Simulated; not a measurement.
All-electron atom: neutral rubidium in [Ar] 3d10 4s1 4p6 5s1 4f1 (not the ground configuration).

Calculated with a radial shooting solver on a logarithmic mesh with Libxc functionals: scalar-relativistic Kohn-Sham, LDA (Slater exchange, Perdew-Zunger correlation), spin-polarised, spherical densities, finite nucleus; open shells are filled with parallel spins first (spin-orbit coupling, left out, can overturn this in heavy ions); Fermi nuclear charge, rms radius 4.2036 fm.

Energy parts (eV):
| part | energy |
|---|---|
| total | -80988.669 |
| kinetic | 82917.371 |
| electron-nucleus | -194887.222 |
| Hartree | 33610.870 |
| exchange-correlation | -2629.688 |

Orbitals (lengths in bohr, moments of r in powers of bohr; r(90%) holds 90 % of the orbital's charge):
| orbital | occ. | eigenvalue (eV) | r(90%) |
|---|---|---|---|
| 1s up | 1 | -15022.32 | 0.0722 |
| 1s down | 1 | -15022.13 | 0.0722 |
| 2s up | 1 | -2017.780 | 0.275 |
| 2s down | 1 | -2017.654 | 0.275 |
| 2p up | 3 | -1791.790 | 0.253 |
| 2p down | 3 | -1791.663 | 0.253 |
| 3s up | 1 | -309.2266 | 0.760 |
| 3s down | 1 | -309.0062 | 0.760 |
| 3p up | 3 | -236.7470 | 0.791 |
| 3p down | 3 | -236.5084 | 0.790 |
| 3d up | 5 | -116.4228 | 0.856 |
| 3d down | 5 | -116.1468 | 0.854 |
| 4s up | 1 | -42.5551 | 2.08 |
| 4s down | 0 | -41.5051 | 2.09 |
| 4p up | 3 | -25.8454 | 2.45 |
| 4p down | 3 | -24.8844 | 2.47 |
| 5s up | 1 | -6.7844 | 5.74 |
| 5s down | 0 | -5.9307 | 5.87 |
| 4f up | 1 | -0.4486 | 22.7 |
| 4f down | 0 | -0.2772 | 25.6 |

The highest occupied level is 4f up at -0.449 eV. The configuration is held as typed, so some empty levels lie below it. The density falls to 0.001 e/bohr^3 at r = 4.53 bohr. Spin moment in Bohr magnetons: 3.

Cost: the run behind this needed 0.23 s of wall time on one thread of Arm Neoverse N1. The host was shared with other jobs, which can slow a run.
